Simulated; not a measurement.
CH4O2Si, singlet: a pair in one relaxed arrangement.

Input (in.yaml):

```yaml
crystal:
  periodic: [false, false, false]
  atoms:
    - {symbol: O, position_ang: [-0.373305, -1.270539, -2.761516]}
    - {symbol: C, position_ang: [-0.295796, -0.184639, -2.372251]}
    - {symbol: O, position_ang: [-0.218371, 0.903081, -1.984632]}
    - {symbol: Si, position_ang: [0.177685, 0.115262, 1.424452]}
    - {symbol: H, position_ang: [-0.997149, 1.019521, 1.366043]}
    - {symbol: H, position_ang: [1.403058, 0.854216, 1.032039]}
    - {symbol: H, position_ang: [-0.029853, -1.024328, 0.492434]}
    - {symbol: H, position_ang: [0.333730, -0.412674, 2.803332]}
basis:
  gaussian: {orbitals: "def2-TZVPPD.json"}
hamiltonian: {xc: {name: B2PLYP}}
```

The basis file named in the input lies beside it (Basis Set Exchange, JSON).

Run by:

```bash
dft run in.yaml --threads 4 --pin off --events-out ev --progress --plain --max-ram 9574MiB
```

The run's output:

```
Functional definition: B2PLYP
  name "B2PLYP"
  cite "Grimme, J. Chem. Phys. 124, 034108 (2006) doi:10.1063/1.2148954"
  cite "Becke, Phys. Rev. A 38, 3098 (1988) doi:10.1103/PhysRevA.38.3098"
  cite "Lee, Yang & Parr, Phys. Rev. B 37, 785 (1988) doi:10.1103/PhysRevB.37.785"
  parameter a = 0.53
  parameter c = 0.27
  exchange = (1 - a)*b88_x + a*exact_x
  correlation = (1 - c)*lyp_c + c*(mp2_os + mp2_ss)
1366 factors; integrals over basis functions are off by at most 1.2e-3 eV
mean field evaluation 1: about -13060.1002 eV, gradient 4.5e1 eV
mean field evaluation 2: about -13060.2065 eV, gradient 4.5e1 eV
mean field evaluation 4: about -13063.2232 eV, gradient 2.7e0 eV
mean field evaluation 8: about -13063.2461 eV, gradient 1.8e-1 eV
mean field evaluation 16: about -13063.2462 eV, gradient 2.4e-5 eV
mean field -13063.24617627 eV, -480.0654423916 hartree, gradient 7.3e-6 eV, S^2 0.000000; 0 other end points of the search recorded, 0 dependent functions left out
8 core orbitals not correlated: weight in the atoms' cores, before any rotation towards them, 1.000 or more for the frozen orbitals, at most 0.000 for the correlated occupied ones
reference -13063.24636643 eV, -480.0654493798 hartree; 12, 12 occupied and 213, 213 virtual orbitals, 1366 factors
second order -24.95627305 eV of doubles, -0.00000000 eV of singles
Total energy: -13069.98456015 eV, -480.3130734318 hartree
```

The lines “mean field evaluation” count trial sets of orbitals through the whole run, from several starts and some on an approximate energy, so they need not fall steadily or lie above the final value.

Hardware: 4 CPU threads of an Arm Neoverse V2, shared host. Wall time about 3.4 s.
